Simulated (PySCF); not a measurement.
**Continuum solvent and chemical shifts**

Structure with atom numbers: `[CH3:1][CH2:2][SiH:3]1[O:4][CH2:5][CH2:6][CH2:7][O:8]1`. Each H is labelled by its parent atom. Ha(C5), Ha(C6), Ha(C7) are cis to C2 on the ring; Hb(C5), Hb(C6), Hb(C7) are trans to C2 on the ring.

GIAO PBE0/pcSseg-1 in PySCF 2.14 on one PBE0-D3(BJ)/def2-SVP conformer, non-relativistic, equivalent nuclei averaged. Solvents enter as an IEF-PCM continuum (chloroform with ε = 4.7, acetonitrile with ε = 35.7) around the gas-phase geometry. Shifts are referred to TMS computed in the same medium.

Gas phase, δ in ppm: C5/C7 66.3, C6 34.7, C2 9.0, C1 6.3, Si3 -9.6, H(Si3) 4.97, Ha(C5)/Ha(C7) 4.11, Hb(C5)/Hb(C7) 4.04, Ha(C6) 2.22, H(C1) 1.05, Hb(C6) 1.05, H(C2) 0.41. Dipole moment 1.28 D.

Question: How does each δ change in the continuum?

Answer: 
```
        atoms                                                   environment  Δδ, chloroform  Δδ, acetonitrile
        C5/C7                                           sp3 CH2 bonded to O            +0.7              +1.0
           C6                                             sp3 CH2 in a ring            +0.5              +0.7
           C2                                          sp3 CH2 bonded to Si            +0.3              +0.4
           C1                                                 methyl carbon            +0.4              +0.7
          Si3             silicon bonded to C, 2 O, H, in a 6-membered ring            +0.4              +0.6
       H(Si3)  hydrogen on a silicon bonded to C, 2 O, in a 6-membered ring           -0.05             -0.06
Ha(C5)/Ha(C7)                            hydrogen on an sp3 CH2 bonded to O           +0.05             +0.06
Hb(C5)/Hb(C7)                            hydrogen on an sp3 CH2 bonded to O           +0.10             +0.16
       Ha(C6)                              hydrogen on an sp3 CH2 in a ring           +0.01              0.00
        H(C1)                                   hydrogen on a methyl carbon           -0.02             -0.04
       Hb(C6)                              hydrogen on an sp3 CH2 in a ring           +0.19             +0.28
        H(C2)                           hydrogen on an sp3 CH2 bonded to Si           +0.09             +0.13
```

Changes are relative to the gas phase. The dipole moment becomes 1.56 D in chloroform, 1.68 D in acetonitrile.

Question: Which nuclei move most (in ppm), and what does the model miss?

Answer: C5/C7 (sp3 CH2 bonded to O, +1.0 ppm) in acetonitrile. A continuum only polarises the solute; specific hydrogen bonds, the anisotropy of aromatic solvents and changes of geometry or conformer are outside it.

Cost: 3 timed runs behind this (PBE0/pcSseg-1 NMR shielding; inputs of 20 atoms) needed 43 to 50 s of wall time each, on one thread of AMD EPYC 7R43. The hosts were shared with other jobs, which can slow a run.
